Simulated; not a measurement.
H₃BN (SMILES B[NH]), doublet, geometry from GFN2-xTB. Base run: MP2/6-31G*.

The input:
Input:
```yaml
crystal:
  periodic: [false, false, false]
  atoms:
    - {symbol: B, position_ang: [-0.65587946, 0.14196566, 0.01662518]}
    - {symbol: N, position_ang: [0.60502837, -0.19409535, -0.01952649]}
    - {symbol: H, position_ang: [-1.52568697, -0.65179993, -0.02650347]}
    - {symbol: H, position_ang: [-1.00555975, 1.27397698, 0.09559561]}
    - {symbol: H, position_ang: [1.57544545, 0.02666206, -0.01553258]}
basis:
  gaussian:
    orbitals: 6-31G*
magnetization: {spin_polarized: true, initial_magnetization: 1}
correlation: {method: mp2}
```

The base run was repeated with changes; each row names its change, and settings that it needs were set with it.

```
change                         ΔE vs base (kcal/mol)  SCF-reference <S^2>
-----------------------------  ---------------------  -------------------
base                                           0.000                0.771
charge = 1; multiplicity = 1                       ?                0.000
charge = -1; multiplicity = 1                 -11.00                0.000
charge = 2; multiplicity = 2                   698.7                1.557
charge = 0; multiplicity = 6                   374.2                8.765
charge = 1; multiplicity = 3                   251.3                2.025
charge = 0; multiplicity = 4                       ?                    ?
```

**Question.** Complete the blanks.

**Answer.** 
- charge = 1; multiplicity = 1, ΔE vs base (kcal/mol): 243.8
- charge = 0; multiplicity = 4, ΔE vs base (kcal/mol): 146.9
- charge = 0; multiplicity = 4, SCF-reference <S^2>: 3.777

All states are at the same geometry, so the differences are vertical. Another spin state of an ion may lie lower. Anions depend strongly on diffuse functions, and one that lies above the neutral species isn't bound at this level. A row whose <S^2> is well above S(S+1) is a mixture of spin states.
